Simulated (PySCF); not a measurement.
# Bk⁵⁷⁺: ionisation energy

Bk⁵⁷⁺ [Kr] 4d4 [4d3/2^4, M_J = 0] → Bk⁵⁸⁺ [Kr] 4d3 [4d3/2^3, M_J = 3/2], as a difference of total energies. Calculation: PySCF 2.14, in an even-tempered Gaussian basis (16 s from 9.6 bohr⁻², ratio 2.8; 14 p from 12 bohr⁻², ratio 2.8; 9 d from 12 bohr⁻², ratio 2.8; 3 f from 47 bohr⁻², ratio 3); the two-component X2C-1e Hamiltonian. Correlated levels: [Ar] 3d10 frozen; the 90 highest virtual spinors dropped. "Screened" scales the spin-orbit matrix elements by Boettger's factors to mimic the two-electron term; Breit and QED terms are absent.

```json
{"method": "GHF (spin-free)", "ionisation energy (eV)": "3591.2"}
{"method": "GMP2 (spin-free)", "ionisation energy (eV)": "3591.1"}
{"method": "GHF (screened spin-orbit)", "ionisation energy (eV)": "3631.2"}
{"method": "GMP2 (screened spin-orbit)", "ionisation energy (eV)": "3631.6"}
```

Breit and QED terms and the two-electron picture change are absent.

The spin-free rows relax to the high-spin LS determinant and lack the spin-orbit shift.

The labels give the starting determinants; with spin-orbit coupling the two ends relaxed to ⟨J²⟩ = 0.00, ⟨L²⟩ = 2.69, ⟨S²⟩ = 2.69 and ⟨J²⟩ = 3.75, ⟨L²⟩ = 7.67, ⟨S²⟩ = 2.27.

For comparison: 3630 ± 6 eV (theoretical estimate listed by NIST; NIST Atomic Spectra Database, ionization energies).
